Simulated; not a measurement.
Reaction (formal hydrolysis of the Si–C bond): `C[SiH]1C[Se]1` + H₂O → `O[SiH]1C[Se]1` + CH₄

Gas-phase electronic energies from the program, PBE0-D4/def2-TZVP geometries. CBS: MP2 limit from def2 TZ/QZ plus the TZ coupled-cluster correction, frozen cores. This one scheme is used for every species. Functionals use def2-TZVPP. For Se outer-core shells are correlated without core-valence functions, which leaves a few kJ/mol of doubt a bond. Scalar relativity is left out up to krypton. One conformer a species, not always the lowest.

(1) Is it downhill or uphill in electronic energy at CCSD(T)/CBS, and by how much? (An estimate is asked.)

(2) What do these levels give: ωB97X-V, B2PLYP, r2SCAN, PBE0, HF/def2-TZVPP, CCSD(T)/def2-TZVPP, HF/def2-QZVPP, MP2/def2-QZVPP, SCS-MP2/def2-QZVPP, HF/CBS(def2), MP2/CBS(def2), CCSD/CBS(def2)? (Estimate.)

Largest T1 diagnostic among the species: 0.011.

## Answers

(1) The calculation gave: Downhill: ΔE = -88.1 kJ/mol.

(2) The calculation gave: ωB97X-V -92.6, B2PLYP -98.0, r2SCAN -96.6, PBE0 -88.0, HF/def2-TZVPP -106.6, CCSD(T)/def2-TZVPP -90.6, HF/def2-QZVPP -106.8, MP2/def2-QZVPP -89.2, SCS-MP2/def2-QZVPP -93.1, HF/CBS(def2) -106.8, MP2/CBS(def2) -88.1, CCSD/CBS(def2) -89.6 kJ/mol.

The D4 term adds +3.8 kJ/mol with B3LYP and +2.2 kJ/mol with PBE0; it sums over pairs of atoms, weighted by their polarisabilities, and B3LYP, whose exchange is more repulsive, gets the larger term. In def2-TZVPP, CCSD(T) changes the Hartree–Fock value by +16.0 kJ/mol (the triples alone add +1.5 kJ/mol) and MP2 changes it by +16.0 kJ/mol.

B3LYP here is the variant with VWN-RPA as its local correlation; programs differ in this.

Wall-clock times of runs on species here (3 to 10 atoms): PBE0-D4/def2-TZVPP single point (4 runs), 0.2 to 3.3 s each on 2 to 4 threads; CCSD(T)/def2-QZVPP single point (2 runs), 1.4 to 4.8 s each on 2 threads; PBE0-D4/def2-TZVP relaxation (4 runs), 0.8 to 25 s each on 2 to 4 threads; CCSD(T)/def2-TZVPP single point (4 runs), 0.3 s to 2.3 min each on 2 to 4 threads. The processor was Arm Neoverse V1 (where recorded). Some hosts were shared, so the times are rough. The program was a development build.
